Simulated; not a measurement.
A set of 12 reactions (ligand exchange), with CCSD(T)/CBS values in kJ/mol:

| reaction | ΔE |
| --- | --- |
| `B/C=[CH]/[AlH][SiH3]` + HCl → `[SiH3][AlH][Cl]` + `BC=C` | -168.0 |
| `N[Si](F)(F)F` + H₂Se → `F[Si](F)(F)[SeH]` + NH₃ | 18.6 |
| `CO[SiH](N)N` + `O[SiH3]` → `N[SiH](N)O[SiH3]` + CH₃OH | -20.3 |
| `[OH][Hf]([OH])([Cl])[Cl]` + H₂S → `[OH][Hf]([OH])([SH])[Cl]` + HCl | 68.0 |
| `CO[SiH](N)N` + HCl → `CO[SiH](N)Cl` + NH₃ | -42.8 |
| `[CH3][Al]([CH3])[F]` + `[OH][GeH3]` → `[CH3][Al]([F])[O][GeH3]` + CH₄ | -163.1 |
| `[SiH3][SiH2][GeH2][SiH2][SiH3]` + H–F → `[F][GeH2][SiH2][SiH3]` + `[SiH3][SiH3]` | -11.5 |
| `[CH3][Ge][O][SiH3]` + HBr → `[CH3][Ge][Br]` + `O[SiH3]` | -38.6 |
| `O[SiH]` + `O[SiH3]` → `[SiH]O[SiH3]` + H₂O | -12.0 |
| `[NH2][AlH][GaH2]` + H₂Se → `[GaH2][SeH]` + `[NH2][AlH2]` | -98.8 |
| `C[O][GeH]([CH3])[NH]C(C)(C)C` + H₂Se → `C[O][GeH]([CH3])[SeH]` + `CC(C)(C)N` | -47.8 |
| `CCOBF` + `BO` → `BOBF` + `CCO` | 32.5 |

Computed with an electronic-structure code on PBE0-D4/def2-TZVP structures; ΔE is electronic, products minus reactants. CCSD(T)/CBS adds triple-zeta CCSD(T) − MP2 to the extrapolated MP2 energy (def2 sets, frozen cores). This one scheme is used for every species. DFT in def2-TZVPP. B3LYP here is the variant with VWN-RPA as its local correlation; programs differ in this. Elements past krypton have def2 core potentials. For Br, Ga, Ge, Hf, Se outer-core shells are correlated without core-valence functions, which leaves a few kJ/mol of doubt a bond. Scalar relativity is left out up to krypton. One conformer a species, not always the lowest.

(1) Give the mean, mean absolute and largest difference (level minus CCSD(T)/CBS, kJ/mol) for: r2SCAN-D4, ωB97X-V, ωB97M-V, B2PLYP, PBE, r2SCAN, PBE0, B3LYP, HF/def2-TZVPP, MP2/def2-TZVPP, SCS-MP2/def2-TZVPP, CCSD(T)/def2-TZVPP, MP2/CBS(def2), CCSD/CBS(def2). (Estimate.)

The largest T1 diagnostic in the set is 0.016, for `O[SiH]` (customary mark 0.02).

CCSD(T)/CBS is a level of theory with its own doubt, and the functionals carry their triple-zeta basis error, so these figures describe this set and don't rank the functionals.

Results:

(1) The calculation gave: 
```json
{"level": "r2SCAN-D4", "mean": "-1.4", "mean absolute": "3.7", "largest": "-10.9"}
{"level": "ωB97X-V", "mean": "-0.2", "mean absolute": "3.4", "largest": "-18.5"}
{"level": "ωB97M-V", "mean": "-0.2", "mean absolute": "3.1", "largest": "-14.0"}
{"level": "B2PLYP", "mean": "-2.2", "mean absolute": "4.9", "largest": "-24.3"}
{"level": "PBE", "mean": "-0.5", "mean absolute": "8.1", "largest": "-16.4"}
{"level": "r2SCAN", "mean": "-2.0", "mean absolute": "4.7", "largest": "-15.2"}
{"level": "PBE0", "mean": "-1.3", "mean absolute": "5.8", "largest": "-15.0"}
{"level": "B3LYP", "mean": "-3.0", "mean absolute": "6.9", "largest": "-33.8"}
{"level": "HF/def2-TZVPP", "mean": "-7.5", "mean absolute": "13.4", "largest": "-52.5"}
{"level": "MP2/def2-TZVPP", "mean": "-0.5", "mean absolute": "2.5", "largest": "-8.9"}
{"level": "SCS-MP2/def2-TZVPP", "mean": "-1.0", "mean absolute": "4.1", "largest": "-16.9"}
{"level": "CCSD(T)/def2-TZVPP", "mean": "1.5", "mean absolute": "3.1", "largest": "-5.8"}
{"level": "MP2/CBS(def2)", "mean": "-2.0", "mean absolute": "3.0", "largest": "-10.4"}
{"level": "CCSD/CBS(def2)", "mean": "-0.8", "mean absolute": "1.9", "largest": "-5.6"}
```

Wall times of runs on species here (2 to 26 atoms): PBE0-D4/def2-TZVPP single point (40 runs), 0.15 to 15 s each on 2 to 6 threads, plus one NVIDIA H100 GPU for 5 of the runs; r2SCAN-D4/def2-TZVPP single point (40 runs), 0.45 to 14 s each on 2 to 6 threads, plus one NVIDIA H100 GPU for 5 of the runs; wB97X-V/def2-TZVPP single point (40 runs), 0.4 to 16 s each on 2 to 6 threads, plus one NVIDIA H100 GPU for 5 of the runs; wB97M-V/def2-TZVPP single point (40 runs), 0.55 to 23 s each on 2 to 6 threads, plus one NVIDIA H100 GPU for 5 of the runs; CCSD(T)/def2-TZVPP single point (40 runs), 0.25 s to 10 min each on 2 to 6 threads, plus one NVIDIA H100 GPU for 8 of the runs; PBE0-D4/def2-TZVP vibrational analysis (32 runs), 0.8 s to 7.9 min each on 2 to 4 threads. They ran on various AMD EPYC, Arm Neoverse and Intel Xeon processors (where recorded). Some hosts and some GPUs were shared with other jobs. The program was a development build.
